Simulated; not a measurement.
## Cost against result

Saddle point of CH7NOSi, closed shell (CH₄OSi ([O][CH][SiH3]) + NH₃ → CH₄OSi ([OH][CH][SiH2]) + NH₃; bonds formed: H1–N7, O5–H6; bonds broken: H1–Si2, H6–N7), PBE0-D4/def2-TZVP structure:

H1  (-1.156, -0.271, 0.093)
Si2  (0.450, -1.306, 0.566)
C3  (1.454, -0.034, -0.478)
H4  (2.371, -0.340, -1.031)
O5  (1.087, 1.129, -0.655)
H6  (-0.606, 1.275, -0.330)
N7  (-1.539, 0.827, -0.159)
H8  (0.849, -0.807, 1.931)
H9  (1.230, -2.577, 0.409)
H10  (-2.012, 1.237, 0.639)
H11  (-2.127, 0.867, -0.985)
(Å)

Barriers are electronic and count from the start structure reached by relaxing down the imaginary mode.

Program: an electronic-structure code. Basis: as named in each row. Cores are frozen in the correlated methods. B3LYP uses VWN-RPA correlation. Extrapolation: Hartree–Fock as exp(−7.88 √X), correlation as X^−2.97.

Times are rough, for one single point on 4 threads of a shared host (Intel Xeon).

The estimate by CCSD(T) at an estimated basis limit (MP2 extrapolated from triple and quadruple zeta, plus CCSD(T) − MP2 in triple zeta) is 36.15 kcal/mol.

```
      method       basis  time (s)  barrier (kcal/mol)  method less estimate
          HF      STO-3G   under 1               66.39                 30.24
      PBE-D4      STO-3G   under 1               28.26                 -7.89
       SPW92    def2-SVP         1               14.44                -21.71
    B3LYP-D4       6-31G         2               16.28                -19.87
      PBE-D4    def2-SVP         2               22.08                -14.07
     PBE0-D4    def2-SVP         2               26.96                 -9.19
       SPW92  def2-TZVPP         2               17.51                -18.65
      PBE-D4  def2-TZVPP         4               24.46                -11.70
     BLYP-D4  def2-TZVPP         4               28.55                 -7.60
    B3LYP-D4  def2-TZVPP         4               31.96                 -4.19
    BHLYP-D4  def2-TZVPP         4               37.38                  1.23
     PBE0-D4  def2-TZVPP         4               29.11                 -7.04
     wB97M-V    def2-SVP         6               32.42                 -3.73
CAM-B3LYP-D4  def2-TZVPP         6               34.24                 -1.91
   r2SCAN-D4  def2-TZVPP         6               28.88                 -7.27
  r2SCAN0-D4  def2-TZVPP         6               31.96                 -4.19
     CCSD(T)    def2-SVP         8               36.06                 -0.09
  RPA on PBE  def2-TZVPP         8               37.21                  1.06
      B2PLYP  def2-TZVPP         9               34.63                 -1.52
    PBE-QIDH  def2-TZVPP        10               34.08                 -2.07
      B97M-V  def2-TZVPP        11               32.00                 -4.15
     wB97X-V  def2-TZVPP        11               36.24                  0.09
     wB97M-V  def2-TZVPP        11               35.42                 -0.73
         MP2  def2-QZVPP        46               36.87                  0.72
     CCSD(T)  def2-TZVPP       120               36.33                  0.18
```

All methods are single points on the PBE0-D4 structures.

No T1 diagnostic of these runs exceeds 0.018. The restricted Hartree–Fock reference is unstable towards an unrestricted one at one or more of these structures. A large double-excitation amplitude points to some diradical character; no triplet was computed.

Labels in which every atom is bracketed show which atoms are joined, not bond orders.
